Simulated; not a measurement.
Md+, configuration [Rn] 5f13 7s1. Method: Dirac Kohn-Sham, exchange-only LDA, spin-unpolarised, spherical densities, finite nucleus; open shells fill j = l - 1/2 first; Fermi nuclear charge, rms radius 5.89 fm (estimated from 0.836 A^(1/3) + 0.57 fm); computed with a radial shooting solver on a logarithmic mesh with Libxc functionals. Some entries of the table are withheld. Estimate them.

orbital  occ.  eigenvalue (hartree)  <r> (bohr)
1s1/2       2             -5353.050     0.01182
2s1/2       2             -1037.287     0.04868
2p1/2       2             -1005.508     0.03878
2p3/2       4             -779.4373     0.05032
3s1/2       2             -269.4190      0.1274
3p1/2       2             -254.4365      0.1189
3p3/2       4             -201.0960      0.1395
3d3/2       4             -177.3941         (1)
3d5/2       6             -167.2176         (2)
4s1/2       2             -72.22561      0.2747
4p1/2       2             -65.19544      0.2713
4p3/2       4             -50.64276      0.3106
4d3/2       4             -39.51180      0.3039
4d5/2       6             -36.94276      0.3150
4f5/2       6             -22.25861      0.2972
4f7/2       8             -21.54055      0.3025
5s1/2       2             -16.77777      0.5565
5p1/2       2             -13.83955         (3)
5p3/2       4             -10.01430         (4)
5d3/2       4              -5.70975      0.7141
5d5/2       6              -5.14676      0.7424
6s1/2       2              -2.46604       1.233
6p1/2       2              -1.59132       1.376
6p3/2       4              -1.01945       1.674
5f5/2       6              -0.44353       1.071
5f7/2       7              -0.36494       1.119
7s1/2       1              -0.33202       3.486

Answer. 
(1) 3d3/2 <r> (bohr): 0.1196
(2) 3d5/2 <r> (bohr): 0.1255
(3) 5p1/2 <r> (bohr): 0.5720
(4) 5p3/2 <r> (bohr): 0.6546

Time and hardware: the calculation behind this took 0.19 s on one thread (processor not recorded).
